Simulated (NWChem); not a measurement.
```csv
,SMILES,formula,geometry optimised at
A,[AlH2][SH],AlH3S,PBE0/def2-SVP
B,C=C[SiH2]C=O,C3H6OSi,PBE-D3(BJ)/def2-SVP
C,C/C=C(/F)[SiH3],C3H7FSi,PBE0/def2-SVP
D,FC(F)CCl,C2H3ClF2,PBE-D3(BJ)/def2-SVP
```

Question: Rank by lowest singlet excitation energy, lowest first, as NWChem gives it at B3LYP/6-31+G*, TDA. Flexible species stand in one conformer each, which need not be the lowest.

Answer: B (3.25 eV), A (5.39 eV), C (6.06 eV), D (7.14 eV)
